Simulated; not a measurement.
Two structures of C$_{3}$H$_{13}$ClFNSi, closed shell, reached by relaxing down either side of one saddle point (PBE0-D4/def2-TZVP). Energies are electronic, without zero-point energy. Program: an electronic-structure code. Basis: def2-TZVPP and def2-QZVPP. Cores are frozen in the correlated methods. Extrapolation: Hartree–Fock as exp(−7.88 √X), correlation as X^−2.97. First:

```
20
angstrom
Si -0.7451 0.7413 0.3564
Cl 1.1269 1.6610 0.0558
C -1.2865 0.0521 -1.2802
C -1.8653 2.1036 0.9558
C -0.5055 -0.5862 1.6320
H 1.7017 -2.0424 -0.8999
F 0.8838 -2.5693 -0.8047
H 2.6337 -0.1634 -0.7287
N 2.9533 -1.0859 -1.0121
H -0.6383 -0.7770 -1.5728
H -1.2749 0.8166 -2.0599
H -2.3068 -0.3349 -1.1973
H -2.8697 1.7104 1.1392
H -1.4942 2.5360 1.8876
H -1.9430 2.9029 0.2156
H 0.1101 -1.3921 1.2262
H -1.4755 -1.0125 1.9059
H -0.0395 -0.1918 2.5374
H 3.7164 -1.3534 -0.4026
H 3.3184 -1.0148 -1.9538
```

Second:

```
20
angstrom
Si -0.9703 -0.0892 -0.1730
Cl 2.5673 0.9768 1.8716
C -2.5599 -0.5377 -1.0295
C -0.7586 1.7421 0.0190
C -0.7388 -1.0047 1.4220
H 2.1314 -0.5087 -1.0042
F 0.2206 -0.5956 -1.1798
H 2.8575 0.3051 0.5749
N 3.0529 -0.3117 -0.6170
H -2.6310 -1.6158 -1.1933
H -2.6410 -0.0399 -1.9989
H -3.4192 -0.2340 -0.4248
H -1.5547 2.1523 0.6471
H 0.1964 1.9640 0.5035
H -0.7971 2.2540 -0.9459
H -0.7652 -2.0869 1.2710
H -1.5339 -0.7460 2.1273
H 0.2157 -0.7307 1.8802
H 3.5615 -1.1791 -0.4970
H 3.5661 0.2860 -1.2533
```

Question: Which bonds change from the first to the second?

Answer: C₃H₉ClSi (C[Si](C)(C)Cl) + NH₃ + HF → C₃H₉FSi (C[Si](C)(C)F) + HCl + NH₃; bonds formed: Si1–F7, Cl2–H8, H6–N9; bonds broken: Si1–Cl2, H6–F7, H8–N9.

Question: Give the saddle point's structure and its height above each. (To be estimated.)

Answer: By the calculation: 22.21 kcal/mol above the first and 26.25 kcal/mol above the second (CCSD(T) at an estimated basis limit (MP2 extrapolated from triple and quadruple zeta, plus CCSD(T) − MP2 in triple zeta)).
```xyz
20
angstrom
Si -0.5759 0.1550 0.1108
Cl 1.4569 1.5121 -0.0021
C -1.7490 -0.1939 -1.3213
C -1.3236 1.8003 0.7100
C -0.7064 -0.8888 1.6665
H 2.0260 -1.1279 -0.8115
F 0.5685 -1.0295 -0.6207
H 2.8225 0.2265 -0.5409
N 3.0347 -0.7733 -0.8438
H -1.7827 -1.2510 -1.5889
H -1.4098 0.3589 -2.2040
H -2.7579 0.1567 -1.0921
H -2.3739 1.6110 0.9645
H -0.8190 2.1932 1.5948
H -1.2978 2.5725 -0.0626
H -0.6820 -1.9592 1.4561
H -1.6229 -0.6505 2.2116
H 0.1316 -0.6545 2.3309
H 3.6342 -1.2488 -0.1800
H 3.4265 -0.8087 -1.7774
```

The T1 diagnostic stays at or below 0.010.

For scale, one of the runs: CCSD(T)/def2-TZVPP, 421 basis functions, launched by `dft run in.yaml --threads 4 --pin off --events-out ev --progress --plain --max-ram 66560MiB --backend cuda --devices 0, --max-vram 37GiB`. Time: 39 s of wall clock on 4 CPU threads of an AMD EPYC 7R13 and a share of one NVIDIA H100; the host was shared. Peak host memory: 1 GiB.
